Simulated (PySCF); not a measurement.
The calculation used delta-SCF UKS SCAN, pcX-2 on the ionised atom, pcseg-1 elsewhere, spin-free X2C (PySCF 2.14.0). Geometries: PBE0-D3(BJ)/def2-SVP; isolated species, one conformer each. Values against the vacuum level.

Question: Order these sites by rising C 1s binding energy.
A. C1 in `[CH3:1][CH2:2][CH3:3]`
B. Carbon in `CN[Si@H](N)F`
C. C5 in `[CH3:1][S@@:2](=[O:3])[c:4]1[cH:5][cH:6][n:7][cH:8][cH:9]1`

Answer: A (290.55 eV), C (290.92 eV), B (291.78 eV).

The highest is bonded to N and 3 H, the lowest to C and 3 H; the range is 1.23 eV.


The calculation used delta-SCF UKS SCAN, pcX-2 on the ionised atom, pcseg-1 elsewhere, spin-free X2C in PySCF 2.14.0. Geometries: PBE0-D3(BJ)/def2-SVP; isolated species, one conformer each. Values against the vacuum level.

**Question.** Order these sites by rising C 1s binding energy.
A. C6 in `[CH3:1][C+:2]1[CH2:3][CH2:4][CH2:5][CH2:6][C@H:7]1[F:8]`
B. C6 in `[SiH3:1][P:2]([SiH3:3])[SiH2:4][CH:5]1[CH2:6][CH2:7]1`
C. C5 in `[CH3:1][CH2:2][CH2:3][C@H:4]1[CH2:5][CH2:6][AlH:7][CH2:8]1`

**Answer.** C (290.10 eV), B (290.71 eV), A (295.72 eV).

From the lowest up, the atoms are bonded to: 2 C and 2 H (290.10); 2 C and 2 H (290.71); 2 C and 2 H in a species of charge +1 (295.72).


Method used: delta-SCF UKS SCAN, pcX-2 on the ionised atom, pcseg-1 elsewhere, spin-free X2C in PySCF 2.14.0. Geometries: GFN2-xTB; isolated species, one conformer each. Values against the vacuum level.

Question: Rank by computed C 1s binding energy, lowest first.
A. C2 in `[F:1][CH2:2][C:3]([F:4])([F:5])[Cl:6]`
B. C4 in `[CH3:1][O:2][CH2:3][C:4]([NH2:5])=[O:6]`
C. C3 in `[CH3:1][CH2:2][CH2:3][N+:4](=[O:5])[O-:6]`

Answer: C (292.46 eV), B (293.82 eV), A (294.51 eV).

From the lowest up, the atoms are bonded to: N, C and 2 H (292.46); O (double bond), N and C (293.82); F, C and 2 H (294.51).

Time and hardware: 9 timed runs behind this (inputs of 8 to 23 atoms) took 8.3 s to 4.7 min of wall time each (median 67 s), on one thread of Arm Neoverse V2 or Intel Xeon 6975P-C (where recorded). Some hosts were shared, so the times are rough.
